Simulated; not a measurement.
Trial structure: Cl2H5Si3 (charge +1), drawn as Cl[SiH+][SiH2][SiH2]Cl.

```xyz
10

Si     2.0289     0.2335     0.2576
Si     0.1963    -1.0206     0.0164
Si    -1.5897     0.3025    -0.1961
Cl    -1.8369     1.4230     1.5550
Cl     1.8053     2.2811     0.6336
H      3.2105    -0.1705    -0.5185
H      0.3318    -1.8554    -1.1863
H      0.0292    -1.8803     1.1974
H     -1.3901     1.2094    -1.3360
H     -2.7854    -0.5226    -0.4231
```
Charge +1, spin multiplicity 1.

Problem. What does the optimisation end at, by PBE0-D3(BJ)/def2-TZVP, restricted?

Solution. After 50 energy evaluations the energy has fallen by 1.53 eV and it rearranges, SMILES Cl[Si@H]1[SiH2][SiH2][Cl+]1. Against the intended bonding: Newly counted as bonds: Si1–Cl4 (4.25 → 2.26 Å). The end point (C1): minimum.

Final geometry:
Distances (Å): Si1–Si2 2.350, Si1–Cl4 2.256, Si1–Cl5 2.002, Si1–H6 1.474, Si2–Si3 2.350, Si2–H7 1.480, Si2–H8 1.477, Si3–Cl4 2.227, Si3–H9 1.475, Si3–H10 1.475; angles (°): Si2–Si1–Cl4 90.9, Si2–Si1–Cl5 116.0, Si2–Si1–H6 124.6, Cl4–Si1–Cl5 105.6, Cl4–Si1–H6 100.5, Cl5–Si1–H6 112.5, Si1–Si2–Si3 85.4, Si1–Si2–H7 111.6, Si1–Si2–H8 113.2, Si3–Si2–H7 111.9, Si3–Si2–H8 115.3, H7–Si2–H8 115.7, Si2–Si3–Cl4 91.6, Si2–Si3–H9 120.2, Si2–Si3–H10 118.9, Cl4–Si3–H9 102.0, Cl4–Si3–H10 102.4, H9–Si3–H10 114.4, Si1–Cl4–Si3 90.6.

On the way the run lingered on a plateau 0.84 eV above its end. Bonds are judged by distance (1.2 times the sum of covalent radii, 1.32 for bridging hydrogen, 1.5 where pieces are held stiffly; atoms across a flat four-ring of two O, N, S or halogen bridges, and doubly bridged s-block atoms, are not joined).
